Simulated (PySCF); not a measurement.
An unknown is described by computed data only.

Formula: C3H9O4P.

| Quantity | Value |
| --- | --- |
| Rotational structure | rotational constants A, B, C: 1.854, 1.822, 1.189 GHz [PBE0-D3(BJ)/def2-SVP] |
| Valence photoelectron | vertical ionisation energy: 10.80 eV [ΔSCF CAM-B3LYP/def2-SVPD] |
| 1H NMR | chemical shifts (computed TMS as zero) by class: 3.68 (9 H) ppm [GIAO KT3/pcSseg-1] |
| Polarisability | 73.2 au [CAM-B3LYP/def2-SVPD] |
| 13C NMR | chemical shifts (computed TMS as zero) by class: 53.4 (3 C) ppm [GIAO KT3/pcSseg-1] |
| Triplet | lowest triplet excitation (Tamm–Dancoff): 7.79 eV [TDA CAM-B3LYP/def2-SVPD] |
| NMR, other nuclei | isotropic shieldings of nuclei other than C and H, by class: 202 (1 O), 246 (3 O), 334 (1 P) ppm [GIAO KT3/pcSseg-1] |

Electronic properties: PySCF, gas phase, density fitting. Levels stand in brackets. One conformer (not necessarily the lowest) at the PBE0-D3(BJ)/def2-SVP geometry, without solvent, vibrations or thermal averaging. Each NMR value is the plain mean over a class of atoms that symmetry, rotation or inversion makes alike.

Task: Give a SMILES that accounts for the data.

Result: Numbering: `[CH3:1][O:2][P:3](=[O:4])([O:5][CH3:6])[O:7][CH3:8]`. 3 carbons fall into 1 class: methoxy carbon [C1/C6/C8] (53.4 ppm, 3 C). All hydrogens form one class (3.68 ppm): methyl hydrogen. The other shieldings belong to: 202 ppm, phosphoryl oxygen [O4]; 246 ppm, oxygen bonded to C and P [O2/O5/O7]; 334 ppm, phosphoryl phosphorus [P3]. The first electron is taken from the HOMO, whose largest Löwdin shares are 0.53 on the phosphoryl oxygen, 0.19 on an oxygen bonded to C and P, 0.12 on an oxygen bonded to C and P and 0.05 on the phosphoryl phosphorus. By its constants the optimised geometry is a nearly oblate symmetric top. Structure: trimethyl phosphate (`COP(OC)(OC)=O`). The assignments are read from this structure; whether some other isomer fits the data as well wasn't checked.

The values belong to the conformer `[CH3:1][O:2][P:3](=[O:4])([O:5][CH3:6])[O:7][CH3:8]`: C1–O2–P3–O4 -42°, O2–P3–O5–C6 81°, O2–P3–O7–C8 -170°.

Wall times with 17 atoms in the input: KT3/pcSseg-1 NMR shielding, 38 s; PBE0-D3(BJ)/def2-SVP geometry optimisation, 1.7 min; TDDFT CAM-B3LYP/def2-SVPD, 5.9 min. They ran on one thread of Arm Neoverse V1. The times give a sense of scale, and aren't a controlled comparison. The hosts were shared with other jobs, which can slow a run.
